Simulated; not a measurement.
Gas-phase electronic energies from the program, PBE0-D4/def2-TZVP geometries. CCSD(T)/CBS adds triple-zeta CCSD(T) − MP2 to the extrapolated MP2 energy (def2 sets, frozen cores). This one scheme is used for every species. Functionals use def2-TZVPP. B3LYP here is the variant with VWN-RPA as its local correlation; programs differ in this. Each species was taken in one conformer, which may not be the lowest.

`C[SiH2][SiH2]N` + `OC(F)(F)F` → `C[SiH2]OC(F)(F)F` + `N[SiH3]`  (cleavage of the Si–Si bond)

Is it downhill or uphill in electronic energy at CCSD(T)/CBS, and by how much? (An estimate is asked.)

The program gave: Downhill: ΔE = -24.5 kcal/mol.

What do these levels give: PBE-D4, revPBE-D4, r2SCAN-D4, B3LYP-D4, BHLYP-D4, ωB97M-V, r2SCAN, PBE0, LC-ωPBE, CCSD(T)/def2-SVP, SCS-MP2/def2-TZVPP, HF/CBS(def2)? (Estimate.)

The calculation gave: PBE-D4 -18.4, revPBE-D4 -18.5, r2SCAN-D4 -23.2, B3LYP-D4 -24.4, BHLYP-D4 -26.4, ωB97M-V -25.5, r2SCAN -23.2, PBE0 -20.1, LC-ωPBE -22.4, CCSD(T)/def2-SVP -23.0, SCS-MP2/def2-TZVPP -26.8, HF/CBS(def2) -30.1 kcal/mol.

Largest T1 diagnostic among the species: 0.011.

From PBE to PBE0 (25 % exact exchange), in def2-TZVPP and without D4, ΔE moves by −1.5 kcal/mol. Leaving LDA and LC-ωPBE aside and taking each functional with its dispersion term where it has one, the values spread over 8.0 kcal/mol, from BHLYP-D4 to PBE-D4. LDA lies −1.1 kcal/mol from PBE without D4. In def2-TZVPP, CCSD(T) changes the Hartree–Fock value by +5.3 kcal/mol (the triples alone add +0.7 kcal/mol) and MP2 changes it by +3.7 kcal/mol.

Wall times of runs on species here (6 to 13 atoms): revPBE-D4/def2-TZVPP single point (4 runs), 0.55 to 6.5 s each on 2 to 4 threads, plus one NVIDIA H100 GPU for one of the runs; PBE0-D4/def2-TZVP vibrational analysis (3 runs), 15 s to 2.1 min each on 2 to 4 threads. The processor was Arm Neoverse V2 (where recorded). Some hosts and some GPUs were shared, and the program was a development build.
